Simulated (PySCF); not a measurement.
Ground-state electric properties of a mixed set of molecules.

All values: PBE0/pcSseg-1 (PySCF) at PBE0-D3(BJ)/def2-SVP geometries, gas phase, one conformer each. The calculation is non-relativistic, for germanium too.

Problem. Rank by LUMO energy, lowest first.
A. `CC[P@@](CSC)(=O)P`
B. `O=S1(=O)CC=CC1`
C. `[CH2]1CCC[CH2][GeH]1[Cl]`
D. `CCCCNC`

Solution. B (-0.62 eV), A (-0.03 eV), C (0.50 eV), D (1.55 eV).

Problem. Rank by HOMO–LUMO gap, highest first.
A. `[Cl][GeH]1[CH2]CCC[CH2]1`
B. `CCCCNC`
C. `C1S(CC=C1)(=O)=O`
D. `CC[P@@](=O)(P)CSC`

Solution. A (8.23 eV), B (7.80 eV), C (7.57 eV), D (6.48 eV).

Problem. Rank by the lowest IAO charge on any atom, highest value first.
A. `O=S1(=O)CC=CC1`
B. `CCCCNC`
C. `CC[P@@](=O)(P)CSC`
D. `[Cl][GeH]1[CH2]CCC[CH2]1`

Solution. B (-0.406 e), D (-0.509 e), A (-0.878 e), C (-0.914 e).

All values together:

| SMILES | formula | μ (D) | HOMO (eV) | LUMO (eV) | lowest IAO charge (e) | highest IAO charge (e) | lowest Hirshfeld charge (e) | highest Hirshfeld charge (e) |
| --- | --- | --- | --- | --- | --- | --- | --- | --- |
| O=S1(=O)CC=CC1 | C4H6O2S | 4.71 | -8.19 | -0.62 | -0.878 (O) | +1.952 (S) | -0.326 (O) | +0.521 (S) |
| CC[P@@](=O)(P)CSC | C4H12OP2S | 2.93 | -6.51 | -0.03 | -0.914 (O) | +1.332 (P) | -0.390 (O) | +0.374 (P) |
| CCCCNC | C5H13N | 0.90 | -6.25 | 1.55 | -0.406 (C/N) | +0.235 (H) | -0.167 (N) | +0.106 (H) |
| [Cl][GeH]1[CH2]CCC[CH2]1 | C5H11ClGe | 2.86 | -7.73 | 0.50 | -0.509 (C) | +0.825 (Ge) | -0.197 (Cl) | +0.393 (Ge) |

Conformers: `[O:1]=[S:2]1(=[O:3])[CH2:4][CH:5]=[CH:6][CH2:7]1` with O1–S2–C4–C5 -91°, S2–C4–C5–C6 -15°, C5–C6–C7–S2 15°, O1–S2–C7–C6 91°; `[CH3:1][CH2:2][P@@:3](=[O:4])([PH2:5])[CH2:6][S:7][CH3:8]` with C1–C2–P3–O4 174°, C2–P3–P5–H -67° and 28°, C2–P3–C6–S7 58°, P3–C6–S7–C8 71°; `[CH3:1][CH2:2][CH2:3][CH2:4][NH:5][CH3:6]` with C1–C2–C3–C4 179°, C2–C3–C4–N5 177°, C3–C4–N5–C6 180°; `[Cl:1][GeH:2]1[CH2:3][CH2:4][CH2:5][CH2:6][CH2:7]1` with Cl1–Ge2–C3–C4 -72°, Ge2–C3–C4–C5 -54°, C3–C4–C5–C6 68°, C4–C5–C6–C7 -68°.

Cost: 4 timed runs behind this (PBE0/pcSseg-1 NMR shielding; inputs of 13 to 20 atoms) needed 16 to 42 s of wall time each, on one thread of Arm Neoverse V1 or Arm Neoverse V2 (where recorded). Some hosts were shared with other jobs, which can slow a run.
